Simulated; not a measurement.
Reactions of `C[SiH](C)[SnH3]`.

Computed with an electronic-structure code on PBE0-D4/def2-TZVP structures; ΔE is electronic, products minus reactants. CCSD(T)/CBS adds triple-zeta CCSD(T) − MP2 to the extrapolated MP2 energy (def2 sets, frozen cores). Elements past krypton have def2 core potentials. For Br, Se, Sn outer-core shells are correlated without core-valence functions, which leaves a few kJ/mol of doubt a bond. Scalar relativity is left out up to krypton. Each species was taken in one conformer, which may not be the lowest.

(1) Order these by ΔE at CCSD(T)/CBS, lowest first. (Estimate.)
A. `C[SiH](C)[SnH3]` + `C=NC#N` → `C[SiH](C)C#N` + `C=[N][SnH3]`
B. `C[SiH](C)[SnH3]` + `O[SiH2]B(O)F` → `CO[SiH2]B(O)F` + `C[SiH2][SnH3]`
C. `C[SiH](C)[SnH3]` + `C[SeH]` → `C[Se][SnH3]` + `C[SiH2]C`
D. `C[SiH](C)[SnH3]` + `Br[C]1=[CH][AlH]1` → `[SnH3][C]1=[CH][AlH]1` + `C[SiH](C)Br`
E. `C[SiH](C)[SnH3]` + `OC(S)S` → `CC(O)(S)S` + `C[SiH2][SnH3]`
F. `C[SiH](C)[SnH3]` + `F[SiH]1[CH2][AlH]1` → `C[SiH](F)[SnH3]` + `C[SiH]1[CH2][AlH]1`
G. `C[SiH](C)[SnH3]` + dimethylamine → `CN(C)[SiH](C)C` + `[SnH4]`

Largest T1 diagnostic: 0.016, for `C=NC#N`.

Answers

(1) D (-1.14 eV), A (-0.66 eV), C (-0.52 eV), G (-0.22 eV), F (+0.03 eV), E (+0.24 eV), B (+0.92 eV).

Wall times of runs on species here: PBE0-D4/def2-TZVP vibrational analysis (16 runs), 22 s to 2.3 min each. They ran on 2 to 4 threads of various AMD EPYC, Arm Neoverse and Intel Xeon processors (where recorded). Some shared hosts; development build.
